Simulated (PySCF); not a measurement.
NICS in isomers of C3H3FN2S.

Definitions: NICS(0) = −σiso at the ring centroid; NICS(1) = −σiso and NICS(1)zz = −σzz at ±1 Å along the ring normal z. Level: GIAO PBE0/pcSseg-1 (PySCF, non-relativistic, gas phase) on the GFN2-xTB geometries, one conformer each. Atom numbers follow the mapped SMILES.

Question: Order these rings by mean NICS(1)zz, lowest (most negative) first (ppm).
A. ring C3–N4–C5–S6–N7 in `[F:1][CH2:2][c:3]1[n:4][cH:5][s:6][n:7]1`
B. ring C2–N3–S4–N5–C6 in `[CH3:1][c:2]1[n:3][s:4][n:5][c:6]1[F:7]`
C. ring C2–C3–S4–N5–C6 in `[NH2:1][c:2]1[cH:3][s:4][n:5][c:6]1[F:7]`

Answer: A (-33.0), B (-28.3), C (-24.2).

| SMILES | ring | NICS(0) | NICS(1) | NICS(1)zz | HOMA | rms pucker (Å) | ring atoms with four or more neighbours |
| --- | --- | --- | --- | --- | --- | --- | --- |
| FCc1ncsn1 | 5-membered ring with 2 N and S; formal bonds all aromatic | -14.1 | -13.2 | -33.0 | – | 0.00 | 0 |
| Cc1nsnc1F | 5-membered ring with 2 N and S; formal bonds all aromatic | -13.0 | -11.5 | -28.3 | – | 0.00 | 0 |
| Nc1csnc1F | 5-membered ring with N and S; formal bonds all aromatic | -14.2 | -10.4 | -24.2 | – | 0.00 | 0 |

NICS(0) gives another order. The isotropic NICS(1) gives the same order. NICS(1) and NICS(1)zz are means over the two faces.

Run times: 3 timed runs behind this (PBE0/pcSseg-1 NMR shielding; inputs of 10 atoms) took 10 to 24 s of wall time each, on one thread of Arm Neoverse V2 or Intel Xeon Platinum 8259CL (where recorded). Some hosts were shared, so the times are rough.
